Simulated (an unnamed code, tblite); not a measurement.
Cost and result up the ladder for ZnMeEt (C3H8Zn) (12 atoms). Total charge 0; singlet. Geometry: r2SCAN-D4/def2-SVP.

```xyz
12

Zn    0.2600    0.0133   -0.8006
C     1.0318    1.0452   -2.2468
H     2.0417    1.4111   -1.9937
H     0.4170    1.9283   -2.4917
H     1.1241    0.4467   -3.1696
C    -0.5162   -1.0308    0.6481
C    -0.7091   -0.2693    1.9649
H     0.1217   -1.9194    0.8178
H    -1.4863   -1.4375    0.3035
H    -1.1517   -0.9034    2.7546
H     0.2441    0.1150    2.3660
H    -1.3770    0.6009    1.8475
```

The unnamed code on 4 threads of Arm Neoverse V1 on a shared host; xTB runs through tblite. Times are rough, summed over both states, and most runs start from the orbitals of an earlier one. PBE0-D4/def2-TZVP serves as the yardstick here, not as an exact answer. The other state is a triplet.

The xTB rows come from tblite.

xTB has no spin-polarisation term.

| level | functions | wall time | vertical triplet (eV) | difference from PBE0-D4/def2-TZVP (eV) |
| --- | --- | --- | --- | --- |
| GFN2-xTB | 24 | – | 5.54 | 0.33 |
| GFN1-xTB | 32 | – | 5.14 | -0.07 |
| PBE-D4/def2-TZVP | 189 | 9.2 s | 4.97 | -0.24 |
| PBE0-D4/def2-TZVP | 189 | 16 s | 5.21 | 0.00 |
| r2SCAN-D4/def2-TZVP (with forces) | 189 | 21 s | 4.99 | -0.21 |
